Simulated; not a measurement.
input.yaml

```yaml
crystal:
  periodic: [false, false, false]
  atoms:
    - { symbol: B, position_ang: [-0.212385, 0.158517, 0.525029] }
    - { symbol: O, position_ang: [-0.248527, -1.19699, 0.969257] }
    - { symbol: C, position_ang: [0.317167, 0.29327, -0.929584] }
    - { symbol: H, position_ang: [0.475984, -0.759195, -1.160567] }
    - { symbol: F, position_ang: [-0.614955, 1.136249, 1.350672] }
    - { symbol: H, position_ang: [-0.580575, -1.234338, 1.887671] }
    - { symbol: H, position_ang: [1.270242, 0.854598, -1.007139] }
    - { symbol: H, position_ang: [-0.406752, 0.747787, -1.635238] }
basis:
  gaussian: { orbitals: def2-SVP }
hamiltonian:
  xc: pbe
relax:
  f_tol: 0.03
  max_steps: 50
```

Run as:

```bash
$ dft run input.yaml --threads 2 --pin off --max-ram 3072MiB --backend cpu --events-out ev --progress --plain --runs-dir out
```

Hardware: 2 threads of Arm Neoverse V1, with other jobs on the host.

Question: Roughly how long does this run take, and how much memory?

Answer: 8.6 s, with a peak of 0.14 GiB, for 6 ionic steps.
